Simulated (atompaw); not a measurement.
## LDA (PW92) PAW (atompaw) dataset for protactinium, scalar-relativistic all-electron reference.

```json
{
 "Element": "protactinium (Pa)",
 "Generator": "atompaw 4.2.0.5",
 "Type": "PAW",
 "Functional": "LDA (PW92)",
 "Relativity": "scalar-relativistic",
 "Frozen core": "[Xe] 4f14 5d10 6s2",
 "Valence charge": "11",
 "Reference configuration": "5f2 6p6 6d1 7s0.5 7p0 (charge +1.5)",
 "Partial waves": "7s (bound): rc 3.00 bohr; 7s channel at 0.95 Ry: rc 3.00 bohr; 6p (bound): rc 2.50 bohr; 7p (bound, empty): rc 3.00 bohr; 6d (bound): rc 2.95 bohr; 6d channel at -0.5 Ry: rc 3.00 bohr; 5f (bound): rc 1.30 bohr; 5f channel at 0.65 Ry: rc 3.00 bohr",
 "Local potential": "troulliermartins scheme with l = 4 at 1 Ry, radius 3.00 bohr",
 "Core correction": "smooth core density matched at 2.25 bohr",
 "Augmentation charge": "besselshape compensation charge, radius 2.70 bohr; PAW radius 3.00 bohr; waves and projectors: custom polynom2 7 10 vanderbiltortho"
}
```

All-electron outer shells of the reference configuration (LDA (PW92), scalar-relativistic, ld1.x):

| shell | level (eV) | outermost node (bohr) | outermost maximum (bohr) |
| --- | --- | --- | --- |
| 5d | -102.52 | 0.43 | 0.82 |
| 6s | -55.31 | 0.80 | 1.39 |
| 6p | -31.88 | 0.91 | 1.65 |
| 7s | -12.11 | 1.78 | 3.33 |
| 5f | -11.81 | 0.45 | 1.11 |
| 6d | -11.05 | 1.10 | 2.37 |
| 7p | -7.73 | 2.21 | 4.27 |

Q: Does the generator finish with these settings?

A: Yes, a potential is produced.

Q: Does the potential have ghost states?

A: Ghost state, extra bound levels that the all-electron valence spectrum of the same l lacks: s at -56.0 eV. A true bound ghost makes a file unfit for plane-wave use. The logarithmic derivative shows an extra or strongly shifted pseudo pole above the reference energy (p near 1.42 Ry).

Q: Is the overlap operator S = 1 + Σ q|β⟩⟨β| positive definite (Bessel basis up to 400 Ry)?

A: Yes: its lowest eigenvalue is 0.30 (s channel).

The atompaw run behind this needed 7.2 s of wall time on one thread (processor not recorded).
